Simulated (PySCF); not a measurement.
**[Eu(Cp)]2+ at several levels of theory**

Computed with PySCF 2.14.0 (density fitting, no spin-orbit coupling) at the geometry relaxed with PBE0:

```xyz
11
[Eu(Cp)]2+ (singlet in the valence; each metal's 4f electrons, 6 of them, lie in its core potential, out of spins and levels)
Eu    0.0000    0.0000   -0.6267
C     1.2101    0.0000    1.6129
C     0.3739    1.1509    1.6129
C    -0.9790    0.7113    1.6129
C    -0.9790   -0.7113    1.6129
C     0.3739   -1.1509    1.6129
H     2.3046    0.0000    1.6592
H     0.7122    2.1918    1.6592
H    -1.8644    1.3546    1.6592
H    -1.8644   -1.3546    1.6592
H     0.7121   -2.1918    1.6592
```

```tsv
level	basis	state	HOMO (eV)	gap (eV)	charge on Eu1 (e)	population of f-type functions on Eu1 (polarisation alone where 4f lies in the core)	dipole about the centre of mass (D)	largest force component (eV/Å)
PBE0	Eu lcecp-1-SVP with ECP52, C def2-SVP, H def2-SVP	singlet	-17.07	4.84	1.52	0.03	2.97	0.00
BP86	the same	singlet	-16.20	2.99	1.43	0.03	2.54	0.39
M06-L	the same	singlet	-16.18	3.45	1.60	0.03	3.18	0.05
CAM-B3LYP	the same	singlet	-18.15	6.99	1.49	0.04	3.27	0.20
PBE0	Eu lcecp-1-TZVP with ECP52, C def2-TZVP, H def2-TZVP	singlet	-16.91	4.82	1.73	0.03	2.81	0.35
```

In the lcecp rows the 4f levels are missing from HOMO and gap, and the state counts the valence alone.

Charges are Mulliken's, which hang on the basis. The relaxation used the grid (50, 194), these runs (75, 302) or, all-electron (x2c bases, spin-free X2C Hamiltonian), (99, 590).

**Question.** What does r2SCAN with Eu lcecp-1-SVP with ECP52, C def2-SVP, H def2-SVP give here?

**Answer.** state singlet, HOMO (eV) -16.25, gap (eV) 3.40, charge on Eu1 (e) 1.52, population of f-type functions on Eu1 (polarisation alone where 4f lies in the core) 0.03, dipole about the centre of mass (D) 2.97, largest force component (eV/Å) 0.24. Time: 16 s on 2 threads of Arm Neoverse V1 (shared host), from an already converged density.

In the first row's basis the gap widens with exact exchange: 3.0 to 3.5 eV for BP86, r2SCAN, M06-L (none); 4.8 eV for PBE0 (a fixed share); 7.0 eV for CAM-B3LYP (rising or full at long range).

An lcecp potential fixes the number of 4f electrons, so in runs with it no electron can move into or out of that shell.
